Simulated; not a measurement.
Reactions of C3H6OSe (`C=C[Se]CO`).

Computed with an electronic-structure code on PBE0-D4/def2-TZVP structures; ΔE is electronic, products minus reactants. CBS: MP2 limit from def2 TZ/QZ plus the TZ coupled-cluster correction, frozen cores. This one scheme is used for every species. DFT in def2-TZVPP. B3LYP here is the variant with VWN-RPA as its local correlation; programs differ in this. def2 core potentials past Kr. For Ge, In, Se outer-core shells are correlated without core-valence functions, which leaves a few kJ/mol of doubt a bond. Scalar relativity is left out up to krypton. One conformer a species, not always the lowest.

```json
{"reaction": "`C=C[Se]CO` + `BS` → `BSC=C` + `OC[SeH]`", "CCSD(T)/CBS(def2) (eV)": "?"}
{"reaction": "`C=C[Se]CO` + `[OH][InH2]` → `OC[SeH]` + `C=C[O][InH2]`", "CCSD(T)/CBS(def2) (eV)": "0.23"}
{"reaction": "`C=C[Se]CO` + `F[SiH](F)S[SiH3]` → `C=C[SiH2]S[SiH](F)F` + `OC[SeH]`", "CCSD(T)/CBS(def2) (eV)": "-0.40"}
{"reaction": "`C=C[Se]CO` + `[OH][AlH][CH2]F` → `OC[Se]CF` + `C=[CH][AlH][OH]`", "CCSD(T)/CBS(def2) (eV)": "?"}
{"reaction": "`C=C[Se]CO` + `C[CH2][In]([F])[F]` → `C=C[Se]CC` + `O[CH2][In]([F])[F]`", "CCSD(T)/CBS(def2) (eV)": "0.20"}
{"reaction": "`C=C[Se]CO` + `C[SiH2][SiH](F)F` → `C=C[Se][SiH2]C` + `OC[SiH](F)F`", "CCSD(T)/CBS(def2) (eV)": "-0.95"}
{"reaction": "`C=C[Se]CO` + `BO[CH2][GeH3]` → `C=C[Se][GeH3]` + `BOCCO`", "CCSD(T)/CBS(def2) (eV)": "-0.91"}
{"reaction": "`C=C[Se]CO` + `CN[SiH2]O` → `C=C[Se][SiH2]O` + `CNCO`", "CCSD(T)/CBS(def2) (eV)": "0.01"}
{"reaction": "`C=C[Se]CO` + `F[SiH](F)F` → `C=C[Se][Si](F)(F)F` + CH₃OH", "CCSD(T)/CBS(def2) (eV)": "?"}
{"reaction": "`C=C[Se]CO` + silanol → `C=C[Se][SiH2]O` + CH₃OH", "CCSD(T)/CBS(def2) (eV)": "-1.05"}
```

Question: Fill in the missing values. (An estimate is asked.)

Answer: Computed: `C=C[Se]CO` + `BS` → `BSC=C` + `OC[SeH]`: +0.02 eV; `C=C[Se]CO` + `[OH][AlH][CH2]F` → `OC[Se]CF` + `C=[CH][AlH][OH]`: -0.33 eV; `C=C[Se]CO` + `F[SiH](F)F` → `C=C[Se][Si](F)(F)F` + CH₃OH: -0.81 eV.

Largest T1 diagnostic: 0.017, for `[OH][InH2]`.

Wall-clock times of runs on species here (5 to 13 atoms): PBE0-D4/def2-TZVPP single point (27 runs), 0.55 to 12 s each on 2 to 4 threads, plus one NVIDIA H100 GPU for 4 of the runs; PBE0-D4/def2-TZVP vibrational analysis (17 runs), 8 s to 8.1 min each on 2 to 4 threads, plus one NVIDIA H100 GPU for 2 of the runs. They ran on various AMD EPYC, Arm Neoverse and Intel Xeon processors (where recorded). Some hosts and some GPUs were shared, so the times are rough. The program was a development build.
